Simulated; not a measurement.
Problem. Isoelectronic series with 14 electrons, all held in the configuration [Ne] 3s2 3p2, which need not be the ground one along the series. Method: Dirac Kohn-Sham, BLYP, spin-unpolarised, spherical densities, finite nucleus; open shells fill j = l - 1/2 first; Fermi nuclear charge, rms radius of each element as measured or else 0.836 A^(1/3) + 0.57 fm; computed with a radial shooting solver on a logarithmic mesh with Libxc functionals. Total energies (hartree) and mean radii <r> (bohr):

ion     E (hartree)    3p1/2    3s1/2    2p3/2
Si       -290.00133    2.811    2.154   0.5386
Ti8+     -831.03361   0.9120   0.8983   0.2885
Zn16+   -1665.72393   0.5649   0.5768   0.1969
Pd32+   -4252.33160   0.3188   0.3338   0.1200
Xe40+   -6032.51546   0.2598   0.2738   0.1002
Sm48+    -8164.4126   0.2178   0.2306  0.08588
Yb56+   -10676.7940   0.1861   0.1979  0.07500
Pt64+   -13608.0996   0.1611   0.1720  0.06644
Rn72+   -17009.9076   0.1408   0.1509  0.05952
Pu80+   -20954.0742   0.1237   0.1331  0.05381
No88+   -25544.6710   0.1089   0.1177  0.04900
Ds96+   -30930.8940  0.09573   0.1042  0.04489
Og104+  -37350.6058  0.08369  0.09190  0.04133

Estimate the row of Sr24+.

Solution. E (hartree) -2802.16839; 3p1/2 0.4087; 3s1/2 0.4241; 2p3/2 0.1493.

Run times: 14 timed runs behind this needed 0.05 to 0.08 s of wall time each (median 0.05 s), on one thread (processor not recorded).
